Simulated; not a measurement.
The numbers below are computed, except where a source is named.
Problem. The mean radii <r> (bohr) of the occupied orbitals of an atom or ion are listed with their occupations. Code: a radial shooting solver on a logarithmic mesh with Libxc functionals. Model: scalar-relativistic Kohn-Sham, LDA (Slater exchange, Perdew-Wang correlation), spin-polarised, spherical densities, point nucleus.

| orbital | occ. | <r> |
|---|---|---|
| 1s down | 1 | 0.01100 |
| 1s up | 1 | 0.01100 |
| 2s up | 1 | 0.04620 |
| 2s down | 1 | 0.04620 |
| 2p up | 3 | 0.04522 |
| 2p down | 3 | 0.04522 |
| 3s up | 1 | 0.1200 |
| 3s down | 1 | 0.1200 |
| 3p up | 3 | 0.1279 |
| 3p down | 3 | 0.1279 |
| 3d up | 5 | 0.1173 |
| 3d down | 5 | 0.1173 |
| 4s up | 1 | 0.2567 |
| 4s down | 1 | 0.2567 |
| 4p up | 3 | 0.2837 |
| 4p down | 3 | 0.2837 |
| 4d up | 5 | 0.2929 |
| 4d down | 5 | 0.2928 |
| 4f up | 7 | 0.2806 |
| 4f down | 7 | 0.2805 |
| 5s up | 1 | 0.5134 |
| 5s down | 1 | 0.5132 |
| 5p up | 3 | 0.5878 |
| 5p down | 3 | 0.5876 |
| 5d up | 5 | 0.6699 |
| 5d down | 5 | 0.6698 |
| 6s up | 1 | 1.071 |
| 6s down | 1 | 1.073 |
| 6p up | 3 | 1.300 |
| 6p down | 3 | 1.304 |
| 5f up | 7 | 0.8472 |
| 5f down | 5 | 0.8495 |

Name the element and its charge. Open shells, if any, are filled with parallel spins first.

Solution. Z = 105, dubnium, charge +7: Db7+ in [Rn] 5f12. The 1s radius gives Z: for a bare nucleus <r> = (2 gamma + 1)/(2Z) with gamma = sqrt(1 - (Z/c)^2), 0.01088 bohr for Z = 105, and screening makes it slightly larger (0.01100 here). The occupations add up to 98, and the charge is Z minus that.

Cost: the calculation behind this took 0.36 s (wall time) on one thread (processor not recorded).
